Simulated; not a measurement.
M(OMe)3 with several metals: r2SCAN-D4/def2-TZVP single points on relaxed structures, gas phase. Core potentials for Ce, Gd, Pr, no spin–orbit coupling. HOMO and LUMO are taken over both spins. With an open 4f shell the SCF may have ended above the lowest state. The structures are stationary points that may keep the symmetry of their start.

Problem. Estimate the order by gap (eV), lowest first.
A. Pr(OMe)3 (C3H9O3Pr) (triplet)
B. Ce(OMe)3 (C3H9CeO3) (doublet)
C. Gd(OMe)3 (C3H9GdO3) (octet)

Solution. B (1.06), A (1.36), C (3.77).

In full:

| species | atoms | state | geometry | HOMO (eV) | LUMO (eV) | gap (eV) | point group (within 0.1 Å) |
| --- | --- | --- | --- | --- | --- | --- | --- |
| Ce(OMe)3 (C3H9CeO3) | 16 | doublet | PBE-D4/def2-SVP | -2.56 | -1.50 | 1.06 | – |
| Pr(OMe)3 (C3H9O3Pr) | 16 | triplet | r2SCAN-D4/def2-SVP | -3.85 | -2.49 | 1.36 | – |
| Gd(OMe)3 (C3H9GdO3) | 16 | octet | r2SCAN-D4/def2-SVP | -5.61 | -1.84 | 3.77 | – |

The gap (eV) runs from 1.06 (Ce(OMe)3) to 3.77 (Gd(OMe)3).

Cost: 9 of the runs behind this (inputs of 16 atoms) took 22 s to 12 min of wall time each (median 2.2 min), on 4 threads of various Arm Neoverse and Intel Xeon processors. The hosts were shared with other jobs. The program was a development build.
